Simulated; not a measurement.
These are the eigenvalues of the occupied orbitals of an atom or ion with whole-number occupations (eV). Method: Dirac Kohn-Sham, PBEsol, spin-unpolarised, spherical densities, finite nucleus; Fermi nuclear charge, rms radius of each element as measured or else 0.836 A^(1/3) + 0.57 fm; computed with a radial shooting solver on a logarithmic mesh with Libxc functionals.

| orbital | eigenvalue |
|---|---|
| 1s1/2 | -112618.3 |
| 2s1/2 | -20968.93 |
| 2p1/2 | -20234.55 |
| 2p3/2 | -16611.61 |
| 3s1/2 | -5292.774 |
| 3p1/2 | -4954.335 |
| 3p3/2 | -4122.180 |
| 3d3/2 | -3576.012 |
| 3d5/2 | -3406.101 |
| 4s1/2 | -1357.562 |
| 4p1/2 | -1204.797 |
| 4p3/2 | -988.9436 |
| 4d3/2 | -742.8211 |
| 4d5/2 | -702.9834 |
| 4f5/2 | -379.8065 |
| 4f7/2 | -369.5324 |
| 5s1/2 | -319.2286 |
| 5p1/2 | -260.2424 |
| 5p3/2 | -209.6552 |
| 5d3/2 | -122.6636 |
| 5d5/2 | -115.1094 |
| 6s1/2 | -67.5111 |
| 6p1/2 | -49.6948 |
| 6p3/2 | -40.3298 |
| 6d3/2 | -19.0783 |
| 7s1/2 | -17.5830 |

Which element is it, and in what charge state? The configuration may be excited. Open shells, if any, fill j = l - 1/2 first.

Answer. Z = 91, protactinium, charge +2: Pa2+ in [Rn] 6d1 7s2. The list shows which subshells hold electrons but not how many an open one holds; the 1s level, -4138.6 hartree, gives Z - s = 91.0 by -(Z - s)^2/2, which with screening and relativity narrows Z to a few neighbours, and the depths of the outer levels then fix element, charge and occupations together.

The calculation behind this took 0.12 s of wall time on one thread (processor not recorded).
